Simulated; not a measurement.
Input file for Ga2(mu-NH2)2(Cl)4 (Cl₄Ga₂H₄N₂), SMILES [NH2][Ga]([Cl])[Cl].[NH2][Ga]([Cl])[Cl] (of the two monomers; the molecule is their bridged dimer), neutral, multiplicity 1, PBE-D3(BJ)/def2-SVP.

Input:
```yaml
crystal:
  periodic: [false, false, false]
  atoms:
    - {symbol: Ga, position_ang: [0.00000000, 0.00000000, 1.44872944]}
    - {symbol: Ga, position_ang: [0.00000000, -0.00000000, -1.44872945]}
    - {symbol: N, position_ang: [1.37937596, 0.00000000, 0.00000000]}
    - {symbol: H, position_ang: [1.98406307, 0.82484513, -0.00000000]}
    - {symbol: H, position_ang: [1.98406307, -0.82484513, 0.00000000]}
    - {symbol: Cl, position_ang: [0.00000000, -1.89076417, 2.50033844]}
    - {symbol: Cl, position_ang: [0.00000000, 1.89076418, 2.50033843]}
    - {symbol: N, position_ang: [-1.37937596, 0.00000000, 0.00000000]}
    - {symbol: H, position_ang: [-1.98406307, 0.82484513, -0.00000000]}
    - {symbol: H, position_ang: [-1.98406307, -0.82484513, 0.00000000]}
    - {symbol: Cl, position_ang: [0.00000000, -1.89076418, -2.50033842]}
    - {symbol: Cl, position_ang: [0.00000000, 1.89076417, -2.50033843]}
basis:
  gaussian:
    orbitals: def2-SVP
hamiltonian:
  xc: pbe
  dispersion: d3bj
relax: {f_tol: 0.002, max_steps: 200}
```

Output:

```
WARN dft: RAYON_NUM_THREADS=2 ignored (pool sized by the plan → 2); use --threads N
Functional definition: PBE
integrals: 0.23 GiB planned
2066 factors; their error is unknown
mean field: 0.93 GiB planned
mean field evaluation 1: about -157815.1111 eV, gradient 9.2e1 eV
mean field evaluation 2: about -157770.4862 eV, gradient 1.6e2 eV
mean field evaluation 4: about -157829.9102 eV, gradient 1.4e1 eV
mean field evaluation 8: about -157830.3453 eV, gradient 4.3e-1 eV
mean field evaluation 16: about -157830.2290 eV, gradient 2.6e-4 eV
mean field -157830.22897324 eV, -5800.1539335951 hartree, gradient 1.3e-5 eV, S^2 0.000000; 0 other end points of the search recorded, 0 dependent functions left out
the calculation of the forces begins
reference -157830.22902095 eV, -5800.1539353485 hartree; 74, 74 occupied and 110, 110 virtual orbitals, 2066 factors
relax step   1: F+E_penalty+E_count = -157830.69529069 eV  Δ(F+E_penalty+E_count) = +0.000e0 eV  max|allowed force component| = 2.550e-1 eV/Å  Δτ_max = 0.0000 Å  (31 SCF iters, accepted)
these checks for a lower state are left out or cut short: starts, cluster_reference, orbital_swaps, neighbouring_geometries, increment
integrals: 0.23 GiB planned
2066 factors; their error is unknown
mean field: 0.93 GiB planned
mean field -157830.23608951 eV, -5800.1541951132 hartree, gradient 2.0e-5 eV, S^2 0.000000; 0 other end points of the search recorded, 0 dependent functions left out
the calculation of the forces begins
reference -157830.23613727 eV, -5800.1541968683 hartree; 74, 74 occupied and 110, 110 virtual orbitals, 2066 factors
relax step   2: F+E_penalty+E_count = -157830.70100656 eV  Δ(F+E_penalty+E_count) = -5.716e-3 eV  max|allowed force component| = 6.374e-2 eV/Å  Δτ_max = 0.0097 Å  (33 SCF iters, accepted)
these checks for a lower state are left out or cut short: starts, cluster_reference, orbital_swaps, neighbouring_geometries, increment
integrals: 0.23 GiB planned
2066 factors; their error is unknown
mean field: 0.93 GiB planned
mean field evaluation 32: about -157830.2374 eV, gradient 4.1e-5 eV
mean field -157830.23740506 eV, -5800.1542434588 hartree, gradient 2.0e-5 eV, S^2 0.000000; 0 other end points of the search recorded, 0 dependent functions left out
the calculation of the forces begins
reference -157830.23745287 eV, -5800.1542452158 hartree; 74, 74 occupied and 110, 110 virtual orbitals, 2066 factors
relax step   3: F+E_penalty+E_count = -157830.70146611 eV  Δ(F+E_penalty+E_count) = -4.595e-4 eV  max|allowed force component| = 1.886e-2 eV/Å  Δτ_max = 0.0049 Å  (33 SCF iters, accepted)
these checks for a lower state are left out or cut short: starts, cluster_reference, orbital_swaps, neighbouring_geometries, increment
integrals: 0.23 GiB planned
2066 factors; their error is unknown
mean field: 0.93 GiB planned
mean field -157830.23735524 eV, -5800.1542416280 hartree, gradient 2.3e-5 eV, S^2 0.000000; 0 other end points of the search recorded, 0 dependent functions left out
the calculation of the forces begins
reference -157830.23740304 eV, -5800.1542433845 hartree; 74, 74 occupied and 110, 110 virtual orbitals, 2066 factors
relax step   4: F+E_penalty+E_count = -157830.70151560 eV  Δ(F+E_penalty+E_count) = -4.950e-5 eV  max|allowed force component| = 1.729e-3 eV/Å  Δτ_max = 0.0019 Å  (23 SCF iters, accepted)
integrals: 0.23 GiB planned
2066 factors; their error is unknown
mean field: 0.93 GiB planned
mean field evaluation 64: about -157830.2374 eV, gradient 2.3e-5 eV
mean field -157830.23735524 eV, -5800.1542416280 hartree, gradient 2.3e-5 eV, S^2 0.000000; 1 other end points of the search recorded, 0 dependent functions left out
the calculation of the forces begins
reference -157830.23740304 eV, -5800.1542433845 hartree; 74, 74 occupied and 110, 110 virtual orbitals, 2066 factors
Total energy: -157830.70156340 eV, -5800.1713009630 hartree
Atom 0 at    -0.000000    -0.000000     1.452755 Å, force     0.000000     0.000000     0.001280 eV/Å
Atom 1 at    -0.000000    -0.000000    -1.452755 Å, force     0.000000    -0.000000    -0.001280 eV/Å
Atom 2 at     1.385315    -0.000000     0.000000 Å, force    -0.001729     0.000000     0.000000 eV/Å
Atom 3 at     1.993463     0.831291     0.000000 Å, force    -0.000719    -0.001555    -0.000000 eV/Å
Atom 4 at     1.993463    -0.831291     0.000000 Å, force    -0.000719     0.001555    -0.000000 eV/Å
Atom 5 at    -0.000000    -1.893927     2.506701 Å, force    -0.000000     0.000393    -0.000473 eV/Å
Atom 6 at     0.000000     1.893927     2.506701 Å, force    -0.000000    -0.000393    -0.000473 eV/Å
Atom 7 at    -1.385315     0.000000     0.000000 Å, force     0.001729    -0.000000     0.000000 eV/Å
Atom 8 at    -1.993463     0.831291     0.000000 Å, force     0.000719    -0.001555    -0.000000 eV/Å
Atom 9 at    -1.993463    -0.831291     0.000000 Å, force     0.000719     0.001555     0.000000 eV/Å
Atom 10 at     0.000000    -1.893927    -2.506701 Å, force    -0.000000     0.000393     0.000473 eV/Å
Atom 11 at    -0.000000     1.893927    -2.506701 Å, force    -0.000000    -0.000393     0.000473 eV/Å
Dipole moment:    -0.000000    -0.000000     0.000000 e Å
```

Self-consistency was reached.
